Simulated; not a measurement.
One change: `N[CH](F)[SnH3]` becomes `F[CH2][SnH3]`.

PBE0-D4/def2-TZVP geometries, multiplicity 1. Each molecule was computed in one conformer, which needn't be the lowest.

Elements past krypton have def2 core potentials.

```tsv
property	`N[CH](F)[SnH3]`
LUMO energy (PBE/def2-TZVPP) / eV	-0.54
LUMO energy (ωB97M-V/def2-TZVPP) / eV	1.52
HOMO–LUMO gap (PBE0/def2-TZVPP) / eV	7.91
size of the dipole moment (PBE/def2-TZVPP) / D	1.24
LUMO energy (B3LYP/def2-TZVPP) / eV	-0.07
HOMO–LUMO gap (B3LYP/def2-TZVPP) / eV	7.45
```

Question: Give the same properties after the change, and the shifts. (Estimate.)

Answer: Computed: 
```csv
property,`F[CH2][SnH3]`,shift
LUMO energy (PBE/def2-TZVPP) / eV,-0.62,-0.08
LUMO energy (ωB97M-V/def2-TZVPP) / eV,1.40,-0.12
HOMO–LUMO gap (PBE0/def2-TZVPP) / eV,8.16,0.25
size of the dipole moment (PBE/def2-TZVPP) / D,1.36,0.12
LUMO energy (B3LYP/def2-TZVPP) / eV,-0.16,-0.09
HOMO–LUMO gap (B3LYP/def2-TZVPP) / eV,7.68,0.23
```

With PBE0 the HOMO falls by 0.33 eV and the LUMO falls by 0.08 eV, so the gap widens by about 0.25 eV. PBE moves the HOMO by -0.34 eV and ωB97M-V by -0.31 eV. Dipoles are sizes alone; their direction can turn.

B3LYP here is the variant with VWN-RPA as its local correlation; programs differ in this.

Positive LUMOs are unbound, so they and the gaps depend on the basis.

Wall-clock times of runs on species here (8 to 10 atoms): PBE0-D4/def2-TZVPP single point (2 runs), 1.8 to 2.3 s each on 2 to 4 threads; PBE0-D4/def2-TZVP vibrational analysis, 65 s on 2 threads. They ran on Arm Neoverse V2 or Intel Xeon Platinum 8488C. The hosts were shared, so the times are rough. The program was a development build.
